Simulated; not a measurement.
`C[O][Zn][Cl]` and `C[O][Zn][NH2]` differ in one atom or group.

PBE0-D4/def2-TZVP geometries, multiplicity 1. Each molecule was computed in one conformer, which needn't be the lowest.

Scalar relativity is left out up to krypton.

```tsv
property	`C[O][Zn][Cl]`
LUMO energy (B3LYP/def2-TZVPP) / eV	-1.62
size of the dipole moment (ωB97M-V/def2-TZVPP) / D	1.47
LUMO energy (ωB97M-V/def2-TZVPP) / eV	0.41
size of the dipole moment (PBE/def2-TZVPP) / D	1.48
HOMO energy (ωB97M-V/def2-TZVPP) / eV	-10.13
HOMO–LUMO gap (B3LYP/def2-TZVPP) / eV	5.89
```

Question: What does the change do to each property? (An estimate is asked.)

Answer: the program gave:
```csv
property,`C[O][Zn][NH2]`,shift
LUMO energy (B3LYP/def2-TZVPP) / eV,-0.96,0.66
size of the dipole moment (ωB97M-V/def2-TZVPP) / D,2.18,0.71
LUMO energy (ωB97M-V/def2-TZVPP) / eV,0.82,0.41
size of the dipole moment (PBE/def2-TZVPP) / D,2.01,0.53
HOMO energy (ωB97M-V/def2-TZVPP) / eV,-9.45,0.68
HOMO–LUMO gap (B3LYP/def2-TZVPP) / eV,5.89,0.00
```

The zero-point energy changes by 62.1 kJ/mol with +6 modes. Dipoles are sizes alone; their direction can turn.

B3LYP here is the variant with VWN-RPA as its local correlation; programs differ in this.

Positive LUMOs are unbound, so they and the gaps depend on the basis.

Wall-clock times of runs on species here (7 to 9 atoms): PBE0-D4/def2-TZVPP single point (2 runs), 0.9 to 3.1 s each; PBE0-D4/def2-TZVP vibrational analysis (2 runs), 45 to 68 s each. They ran on 4 threads of AMD EPYC 7R43 or AMD EPYC 9R45. The hosts were shared, so the times are rough. The program was a development build.
